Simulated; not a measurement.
Reactions of `N=C[SeH]`.

Gas-phase electronic energies from the program, PBE0-D4/def2-TZVP geometries. CBS: MP2 limit from def2 TZ/QZ plus the TZ coupled-cluster correction, frozen cores. This one scheme is used for every species, atoms too. Functionals use def2-TZVPP. Open shells (•) are unrestricted, without spin–orbit coupling. Spin–orbit coupling would lower the free atoms: a little for C; clearly for Se. Elements past krypton have def2 core potentials. Bonds to I, Se are less sure, by a few kJ/mol each and by 10 to 20 or more in all where they break to atoms, as the def2 sets lack core-valence functions. Scalar relativity is left out up to krypton. Each species was taken in one conformer, which may not be the lowest. Close contacts that the SMILES don't draw, and that count in the energies: Se···Al 2.70 Å in `[AlH2][CH2][SiH2][SeH]`.

```csv
reaction,CCSD(T)/CBS(def2) (kJ/mol)
`N=C[SeH]` + `B1O[SiH2]1` → `[SeH][SiH]1BO1` + `C=N`,-98
`N=C[SeH]` → C• + 3 H• + N• + Se•,2025
`N=C[SeH]` + HI → `N=CI` + H₂Se,8
`N=C[SeH]` + PH₃ → `P[SeH]` + `C=N`,?
`N=C[SeH]` + `[AlH2][CH2][SiH3]` → `[AlH2][CH2][SiH2][SeH]` + `C=N`,-130
`N=C[SeH]` + `C=C[SiH3]` → `C=C([SiH3])[SeH]` + `C=N`,5
`N=C[SeH]` + CH₃OH → `COC=N` + H₂Se,?
`N=C[SeH]` + `[SiH3]CS` → `SC[SiH2][SeH]` + `C=N`,?
`N=C[SeH]` + `FC1C[SiH2]1` → `FC1([SeH])C[SiH2]1` + `C=N`,3
```

(1) Fill in the missing values. (Best estimate.)

Largest T1 diagnostic: 0.017, for `B1O[SiH2]1`.

Answers

(1) The program gave: `N=C[SeH]` + PH₃ → `P[SeH]` + `C=N`: -41.9 kJ/mol; `N=C[SeH]` + CH₃OH → `COC=N` + H₂Se: -36.6 kJ/mol; `N=C[SeH]` + `[SiH3]CS` → `SC[SiH2][SeH]` + `C=N`: -89.0 kJ/mol.

Wall times of runs on species here (2 to 11 atoms): PBE0-D4/def2-TZVPP single point (19 runs), 0.35 to 6 s each; PBE0-D4/def2-TZVP relaxation (19 runs), 2 to 41 s each; CCSD(T)/def2-TZVPP single point (19 runs), 0.8 s to 4.7 min each; PBE0-D4/def2-TZVP vibrational analysis (18 runs), 3.6 s to 3.4 min each. They ran on 2 to 4 threads of various AMD EPYC, Arm Neoverse and Intel Xeon processors (where recorded). Some hosts were shared, and the program was a development build.
